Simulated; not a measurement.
**Worked example: C4H9Br + KNH2 → C4H11N + KBr**

Species: C4H9Br (1-bromobutane) `CCCCBr`, singlet; KNH2 `[NH2][K]`, singlet; C4H11N (butylamine) `CCCCN`, singlet; KBr, singlet. The partners trade Br for NH2: C–Br and K–NH2 bonds give way to C–NH2 and K–Br.

Shapes, held fixed at every level: PBE0-D4/def2-TZVP. Flexible molecules stand in one conformer, not always the lowest. Programs: an electronic-structure code. Electronic energies: no zero-point or thermal term.

At CCSD(T)/def2-TZVPP; 1 Eh = 2625.50 kJ/mol:

| species | energy (Eh) |
| --- | --- |
| C4H9Br | -2730.266627 |
| KNH2 | -655.194821 |
| C4H11N | -213.422660 |
| KBr | -3172.127845 |

Q: Work out ΔE of the reaction at this level.

A: 
1. Products less reactants: (-213.422660) + (-3172.127845) − [(-2730.266627) + (-655.194821)] = -0.089057 Eh = -233.8 kJ/mol.

Other levels give -243.0 (wB97X-V/def2-TZVPP) to -220.8 kJ/mol (PBE-D4/def2-TZVPP). No measured value is set beside it here. Relativity is left out for Br. Outer-core shells of Br, K are correlated in most correlated rows, in sets that cover them unevenly.

Time and hardware: 27 timed runs behind this (inputs of 2 to 16 atoms) took 1.1 s to 2.9 min of wall time each (median 4.7 s), on 2 to 4 threads of AMD EPYC 7R13 or Intel Xeon 6975P-C (where recorded), plus one NVIDIA H100 GPU for 7 of the runs. Some hosts and some GPUs were shared, so the times are rough. The program was a development build.
